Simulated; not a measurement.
U70+, 22 electrons, occupied as [Ar] 3d4. Method: Dirac Kohn-Sham, PBE, spin-unpolarised, spherical densities, finite nucleus; open shells fill j = l - 1/2 first; Fermi nuclear charge, rms radius 5.8571 fm; computed with a radial shooting solver on a logarithmic mesh with Libxc functionals.

Unscreened Slater integrals over Kohn-Sham orbitals (eV). Large and small components are both included. Empty in this configuration: 3d5/2.

\begin{tabular}{lr}
integral & value \\ \hline
F0(3d3/2,3d3/2) & 195.08 \\
F2(3d3/2,3d3/2) & 99.780 \\
F0(3d3/2,3p3/2) & 176.44 \\
F2(3d3/2,3p3/2) & 82.137 \\
G1(3d3/2,3p3/2) & 82.374 \\
G3(3d3/2,3p3/2) & 55.813 \\
F0(3d3/2,3p1/2) & 188.39 \\
G1(3d3/2,3p1/2) & 102.31 \\
F0(3d3/2,3s1/2) & 181.16 \\
G2(3d3/2,3s1/2) & 71.464 \\
F0(3d3/2,3d5/2) & 191.43 \\
F2(3d3/2,3d5/2) & 98.498 \\
G2(3d3/2,3d5/2) & 95.340 \\
G4(3d3/2,3d5/2) & 61.708 \\
F0(3p3/2,3p3/2) & 165.77 \\
F2(3p3/2,3p3/2) & 81.892 \\
F0(3p3/2,3p1/2) & 174.82 \\
G2(3p3/2,3p1/2) & 80.709 \\
F0(3p3/2,3s1/2) & 169.22 \\
G1(3p3/2,3s1/2) & 108.61 \\
F0(3p3/2,3d5/2) & 173.80 \\
F2(3p3/2,3d5/2) & 82.651 \\
G1(3p3/2,3d5/2) & 85.075 \\
G3(3p3/2,3d5/2) & 57.693 \\
F0(3p1/2,3p1/2) & 186.37 \\
F0(3p1/2,3s1/2) & 179.08 \\
G1(3p1/2,3s1/2) & 109.11 \\
F0(3p1/2,3d5/2) & 185.11 \\
G3(3p1/2,3d5/2) & 66.212 \\
F0(3s1/2,3s1/2) & 173.37 \\
F0(3s1/2,3d5/2) & 178.35 \\
G2(3s1/2,3d5/2) & 72.949 \\
F0(3d5/2,3d5/2) & 188.05 \\
F2(3d5/2,3d5/2) & 97.544 \\
F4(3d5/2,3d5/2) & 63.185 \\
\end{tabular}

The calculation behind this took 0.07 s on one thread (processor not recorded).
